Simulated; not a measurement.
Bh XIII, configuration [Rn] 5f9 (the NIST ground configuration).

Method: Dirac Kohn-Sham, PBE, spin-unpolarised, spherical densities, point nucleus; open shells are shared between the two j in proportion to 2j + 1; computed with a radial shooting solver on a logarithmic mesh with Libxc functionals.

Energy parts (eV):
| part | energy |
|---|---|
| total | -1138574.66 |
| kinetic | 1574192.45 |
| electron-nucleus | -3085732.60 |
| Hartree | 390190.76 |
| exchange-correlation | -17225.27 |

Orbitals (lengths in bohr, moments of r in powers of bohr; r(max) is where P^2 peaks):
orbital     occ.  eigenvalue (eV)       <r^4>    r(max)  small-component weight
1s1/2          2        -170391.9   8.184e-08  0.005883                1.85e-01
2s1/2          2        -34046.83  0.00001017   0.03761                4.51e-02
2p1/2          2        -32944.88   5.512e-06   0.02535                4.52e-02
2p3/2          4        -24525.21  0.00001447   0.03652                3.52e-02
3s1/2          2        -9162.205   0.0003646    0.1077                1.58e-02
3p1/2          2        -8671.481   0.0003007   0.09869                1.57e-02
3p3/2          4        -6655.865   0.0006034    0.1205                1.27e-02
3d3/2          4        -5947.066   0.0003669   0.09143                1.26e-02
3d5/2          6        -5584.977   0.0004402   0.09687                1.20e-02
4s1/2          2        -2705.649    0.006929    0.2386                6.05e-03
4p1/2          2        -2477.334    0.006814    0.2336                5.94e-03
4p3/2          4        -1913.069     0.01246    0.2739                4.79e-03
4d3/2          4        -1573.414     0.01203    0.2600                4.57e-03
4d5/2          6        -1478.396     0.01397    0.2706                4.32e-03
4f5/2          6        -1031.871     0.01192    0.2228                3.98e-03
4f7/2          8        -1004.432     0.01279    0.2273                3.87e-03
5s1/2          2        -830.2985      0.1031    0.4782                2.23e-03
5p1/2          2        -732.4445      0.1152    0.4854                2.12e-03
5p3/2          4        -574.6374      0.2070    0.5615                1.68e-03
5d3/2          4        -435.3951      0.2776    0.5836                1.46e-03
5d5/2          6        -411.9460      0.3221    0.6054                1.37e-03
6s1/2          2        -294.7785       1.534    0.9397                7.20e-04
6p1/2          2        -258.7020       1.939    0.9863                6.47e-04
5f5/2    3.85714        -248.1745      0.6433    0.6584                1.00e-03
5f7/2    5.14286        -243.2213      0.6897    0.6700                9.72e-04
6p3/2          4        -219.4562       3.346     1.139                5.10e-04

The highest occupied level is 6p3/2 at -219.46 eV. For comparison, the ionisation energy in NIST's Atomic Spectra Database is 255 eV (theoretical). In exact Kohn-Sham theory the highest level is minus the ionisation energy, but local and semilocal functionals leave it too shallow, through self-interaction and a potential that decays too fast; potentials with the right tail come closer. Summed over all electrons, <r^2> = 26.95 bohr^2, which gives a Langevin (diamagnetic) susceptibility term of -21.3 x 10^-6 cm^3/mol. The density falls to 0.001 e/bohr^3 at r = 2.39 bohr.

Beside tabulated values, note that spin-unpolarised runs miss the spin-polarisation part of the exchange energy of open shells.

Time and hardware: the calculation behind this took 0.23 s (wall time) on one thread (processor not recorded).
